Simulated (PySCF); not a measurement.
Intended: C₄CoO₄, charge +1, singlet, geometry from GFN2-xTB (such geometries of metal compounds can be far from the true shape) (the multiplicity is a formal guess), DF-HF/def2-SV(P) run with PySCF.

The PySCF input:
```python
from pyscf import gto, scf

mol = gto.Mole()
mol.atom = '''
Co    0.00000000   -0.00000000
O     1.04717025    1.06346998   -2.50588683
C     0.64525194    0.65529561   -1.54409307
O    -1.04717025   -1.06346998    2.50588683
C    -0.64525194   -0.65529561    1.54409307
O     0.13814426   -2.70219901   -1.08905436
C     0.08512260   -1.66505794   -0.67106035
O    -0.13814426    2.70219901    1.08905436
C    -0.08512260    1.66505794    0.67106035
'''
mol.basis = 'def2-sv(p)'
mol.charge = 1
mol.verbose = 4
mol.build()

mf = scf.RHF(mol)
mf = mf.density_fit(auxbasis='def2-universal-jkfit')
mf.kernel()
mf.analyze()
```

The log (banner, timings and long lists left out):

```
Traceback (most recent call last):
  File "input.py", line 18, in <module>
  File "site-packages/pyscf/gto/mole.py", line 2558, in build
  File "site-packages/pyscf/gto/mole.py", line 392, in format_atom
  File "site-packages/pyscf/gto/mole.py", line 4028, in from_zmatrix
ValueError: Zmatrix format error at L1 O     1.04717025    1.06346998   -2.50588683
```

Question: What went wrong, and how is it mended?

Answer: The z coordinate of atom 1 was lost. The program stops before any SCF cycle: `ValueError: Zmatrix format error at L1 O     1.04717025    1.06346998   -2.50588683`. Mend: give three coordinates.
```diff
 mol.atom = '''
-Co    0.00000000   -0.00000000
+    Co    0.00000000   -0.00000000    0.00000000
```
The mended run converges to -1831.42136 Eh.
